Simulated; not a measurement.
Correlation energies from several functionals, in hartree. Species: Og [Rn] 5f14 6d10 7s2 7p6; Mc [Rn] 5f14 6d10 7s2 7p3; Te40+ [Ne] 3s2. All-electron calculation, non-relativistic Kohn-Sham, exchange-only LDA, spin-polarised, spherical densities, point nucleus. Program: a radial shooting solver on a logarithmic mesh with Libxc functionals. Every spin shell is full or empty, so the densities are truly spherical. Functionals are evaluated on that one density, not self-consistently.

functional       Og       Mc     Te40+
PW92        -12.883  -12.514   -1.5041
Chachiyo    -12.758  -12.392   -1.4942
PBEsol      -8.7195  -8.4569  -0.61095
LYP         -6.5797  -6.3888  -0.60786
P86         -8.7804  -8.5116  -0.84820
PW91        -8.3857  -8.1322  -0.62337
AM05        -12.232  -11.881   -1.3595
OP (B88)    -6.4961  -6.3040  -0.60031
revTPSS     -7.9026  -7.6583  -0.51684
SCAN        -7.9073  -7.6689  -0.52702
B95         -9.8514  -9.5371  -0.82510
Tao-Mo      -7.7174  -7.4805  -0.46774

Run times: 3 timed runs behind this took 0.08 to 0.32 s of wall time each, on one thread (processor not recorded).
